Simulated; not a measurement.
Reaction (ligand exchange at the Al–C bond): `C[CH2][AlH][SeH]` + NH₃ → `[NH2][AlH][SeH]` + `CC`

Program: an electronic-structure code. Geometries: PBE0-D4/def2-TZVP. ΔE: electronic, gas phase. CCSD(T)/CBS adds triple-zeta CCSD(T) − MP2 to the extrapolated MP2 energy (def2 sets, frozen cores). This one scheme is used for every species. Functionals use def2-TZVPP. For Se outer-core shells are correlated without core-valence functions, which leaves a few kJ/mol of doubt a bond. Scalar relativity is left out up to krypton. Each species was taken in one conformer, which may not be the lowest.

`C[CH2][AlH][SeH]`:

```xyz
11

C    -0.475    0.682    1.072
C    -0.283    0.807   -0.436
Al    0.534   -0.705   -1.370
Se    1.184   -2.615   -0.220
H    -1.115   -0.167    1.329
H    -0.938    1.575    1.502
H     0.477    0.533    1.589
H    -1.245    1.000   -0.930
H     0.326    1.690   -0.673
H     0.801   -0.735   -2.931
H     0.734   -2.066    1.067
```

NH₃:

```xyz
4

N     0.015    0.278   -0.044
H     0.932   -0.150   -0.032
H    -0.426    0.061    0.841
H    -0.522   -0.189   -0.765
```

`[NH2][AlH][SeH]`:

```xyz
7

N     0.362   -1.424    0.190
Al   -0.380    0.139   -0.146
Se    0.892    2.040    0.256
H     1.295   -1.570    0.541
H    -0.101   -2.307    0.052
H    -1.855    0.227   -0.697
H    -0.213    2.894   -0.196
```

`CC`:

Z-matrix (Å, degrees):
```
C
C 1 1.519
H 1 1.093 2 111.4
H 1 1.093 2 111.4 3 120.0
H 1 1.093 2 111.4 3 -120.0
H 2 1.093 1 111.4 3 180.0
H 2 1.093 1 111.4 3 -60.0
H 2 1.093 1 111.4 3 60.0
```

| level | ΔE (kJ/mol) | difference from CCSD(T)/CBS |
| --- | --- | --- |
| r2SCAN-D4 | -104.4 | -2.2 |
| r2SCAN0-D4 | -104.8 | -2.6 |
| ωB97X-V | -103.8 | -1.6 |
| PBE-QIDH | -103.4 | -1.2 |
| r2SCAN | -105.5 | -3.3 |
| PBE0 | -101.0 | 1.2 |
| r2SCAN0 | -106.2 | -4.0 |
| CCSD(T)/def2-SVP | -107.8 | -5.6 |
| CCSD/def2-TZVPP | -105.6 | -3.4 |
| CCSD/CBS(def2) | -104.9 | -2.7 |
| CCSD(T)/CBS | -102.2 | 0 |

Largest T1 diagnostic among the species: 0.010.

At CCSD(T), def2-SVP lies −5.6 kJ/mol from the extrapolated value and def2-TZVPP −0.8 kJ/mol. From BLYP to BHLYP (50 % exact exchange), in def2-TZVPP and without D4, ΔE moves by −4.9 kJ/mol.

CCSD(T)/CBS has its own doubt, a few kJ/mol and more with outer-core shells, so smaller differences from it don't rank the levels.

Wall-clock times of runs on species here (4 to 11 atoms): CCSD(T)/def2-SVP single point (4 runs), 0.5 to 4.2 s each; PBE0-D4/def2-TZVPP single point (4 runs), 0.46 to 3.5 s each; r2SCAN-D4/def2-TZVPP single point (4 runs), 1.1 to 6 s each; wB97X-V/def2-TZVPP single point (4 runs), 1.9 to 8.5 s each; CCSD(T)/def2-TZVPP single point (4 runs), 1.6 s to 2.9 min each; PBE0-D4/def2-TZVP vibrational analysis (4 runs), 7.5 s to 1.9 min each. They ran on 2 to 4 threads of various AMD EPYC and Arm Neoverse processors (where recorded). Some hosts were shared with other jobs. The program was a development build.
